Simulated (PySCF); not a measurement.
The numbers are results of B3LYP-D3(BJ)/def2-TZVP // B3LYP-D3(BJ)/def2-SVP (PySCF 2.14.0), not measurements. All species are isolated molecules in the gas phase. One relaxed conformer stands for a flexible species; it need not be the lowest. B3LYP has the VWN-RPA correlation part, as in Gaussian. Delta-SCF ions had no search for a lower state. 

Reference species: [B(CH3)3(H2O)] (neutral, multiplicity 1).

| Property | Value |
|---|---|
| vertical ionisation energy (Delta-SCF) | 9.84 eV |
| HOMO | -7.63 eV |

Changed species: [B(CH3)3(N(CH3)3)] (adduct with N(CH3)3; the reference has adduct with H2O).

Give the shifts of the vertical ionisation energy (Delta-SCF) and HOMO.

the vertical ionisation energy (Delta-SCF) drops by 0.67 eV, to 9.17 eV; the HOMO goes up by 0.50 eV, to -7.13 eV.
